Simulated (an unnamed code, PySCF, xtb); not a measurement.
Gas-phase reaction R1 + R2 → P1, each structure at its B3LYP-D3(BJ)/def2-TZVP stationary point, reached from a drawn start (curvature not checked).
R1, H2O3Ti (SMILES [O]=[Ti]([OH])[OH]) (charge 0, multiplicity 1):
```csv
atom,x (Å),y (Å),z (Å)
Ti,0.3727,-0.1110,0.0000
O,1.9859,-0.2341,0.0000
O,-0.3577,1.5693,0.0000
H,0.0271,2.4496,0.0000
O,-0.5525,-1.7052,0.0000
H,-1.4756,-1.9686,0.0000
```
P1, H4O4Ti (SMILES [OH][Ti]([OH])([OH])[OH]) (charge 0, multiplicity 1, Z-matrix in Å and degrees):
```
Ti
O 1 1.8126
H 2 0.9608 1 129.90
O 1 1.8126 2 108.38 3 132.56
H 4 0.9608 1 129.90 2 132.55
O 1 1.8126 2 110.02 3 12.23
H 6 0.9608 1 129.89 2 107.12
O 1 1.8126 2 110.02 3 -107.11
H 8 0.9608 1 129.90 2 -12.23
```
R2, H2O (SMILES O) (charge 0, multiplicity 1):
| atom | x (Å) | y (Å) | z (Å) |
|---|---|---|---|
| O | 0.0000 | 0.0000 | 0.3896 |
| H | 0.0000 | 0.7650 | -0.1949 |
| H | 0.0000 | -0.7650 | -0.1949 |

| level | reaction energy (kJ/mol) |
|---|---|
| GFN1-xTB | -230.6 |
| GFN2-xTB | -338.0 |
| HF/def2-SVP | -249.1 |
| SVWN5/def2-TZVPP | -247.8 |
| PBE/def2-TZVPP | -205.1 |
| PBE-D3(BJ)/def2-TZVPP | -210.5 |
| PBE-D4/def2-TZVPP | -211.4 |
| BLYP-D3(BJ)/def2-TZVPP | -210.5 |
| BLYP-D4/def2-TZVPP | -212.2 |
| revPBE/def2-TZVPP | -183.9 |
| revPBE-D4/def2-TZVPP | -200.7 |
| r2SCAN/def2-TZVPP | -226.3 |
| r2SCAN-D3(BJ)/def2-TZVPP | -228.0 |
| B3LYP/def2-TZVPP | -211.7 |
| B3LYP-D3(BJ)/def2-TZVPP | -221.3 |
| PBE0/def2-TZVPP | -215.9 |
| PBE0-D4/def2-TZVPP | -221.3 |
| BHLYP/def2-TZVPP | -233.5 |
| BHLYP-D3(BJ)/def2-TZVPP | -241.5 |
| BHLYP-D4/def2-TZVPP | -241.1 |
| M06-2X/def2-TZVPP | -240.9 |
| CAM-B3LYP/def2-TZVPP | -223.1 |
| CAM-B3LYP-D3(BJ)/def2-TZVPP | -227.8 |
| CAM-B3LYP-D4/def2-TZVPP | -228.6 |
| wB97X-V/def2-TZVPP | -218.2 |
| wB97M-V/def2-TZVPP | -219.7 |
| B2PLYP/def2-TZVPP | -186.6 |
| B2PLYP-D3(BJ)/def2-TZVPP | -191.4 |
| B2PLYP-D4/def2-TZVPP | -191.1 |
| MP2/def2-SVP | -148.7 |
| MP2/def2-TZVPP | -157.6 |
| MP2/def2-QZVPP | -156.1 |
| MP2/CBS(def2-TZVPP, def2-QZVPP) | -155.6 |
| SCS-MP2/def2-SVP | -157.5 |
| SCS-MP2/def2-TZVPP | -165.1 |
| SCS-MP2/def2-QZVPP | -163.9 |
| CCSD/def2-SVP | -201.1 |
| CCSD/def2-TZVPP | -209.0 |
| CCSD(T)/def2-SVP | -183.8 |
| MP2/CBS(def2-TZVPP, def2-QZVPP) + ΔCCSD(T)/def2-TZVPP | -189.7 |

P less R. No zero-point or thermal terms; no spin–orbit coupling. One arrangement of each flexible species, with no search for the lowest.

Only electrons outside the noble-gas cores are correlated. CBS: X⁻³ extrapolation of the correlation energy, Hartree–Fock from the larger set.

Codes used: unnamed code (Gaussian basis) for Hartree–Fock, density functionals and correlated methods; PySCF for M06-2X and the D3/D4 terms; xtb for the GFN methods. Each number belongs to the level named beside it.

The unnamed code is a first-principles code.
